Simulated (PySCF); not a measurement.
Dipole moment (D) of eight silicon and germanium compounds: PBE beside ωB97X, computed with PySCF for isolated molecules in the bases named; differences from unrounded values. The eight are the first of their class met in an unordered collection, after screening for sound electronic states; none was chosen by its value, except that the dipole had to exceed 0.05 D. Each molecule has one DFT geometry for both levels.

```tsv
molecule	basis	ωB97X	PBE	difference
Ge(H)2(vinyl)(NH2) (C2H7GeN), SMILES [GeH2]([CH]=C)[NH2]	def2-TZVP	1.63	1.53	-0.10
C2H4F2Si2, SMILES C#C[Si@H](F)[SiH2]F	def2-TZVP	2.18	1.99	-0.19
CH₅N₃OSi, SMILES O([SiH](N)N)C#N	def2-TZVP	6.09	6.10	0.01
C3H8OSi, SMILES C[SiH2]CC=O	def2-TZVP	3.24	3.07	-0.17
CH₈FNOSi₂, SMILES N[SiH2][Si@@H](O)CF	def2-TZVP	3.05	2.85	-0.20
Si(CF3)(F)(H)2 (CH2F4Si), SMILES F[SiH2]C(F)(F)F	def2-TZVP	1.96	1.70	-0.26
C3H10ClNSi, SMILES [Si@H]([C@H](N)C)(Cl)C	def2-TZVP	3.19	3.02	-0.17
C₄H₇ClSi, SMILES [SiH3][C@@H]1C=C(Cl)C1	def2-TZVP	1.38	1.23	-0.15
```

PBE lies below ωB97X in 7 and above it in 1 of the eight; the mean signed difference is -0.15 and the largest -0.26 D.
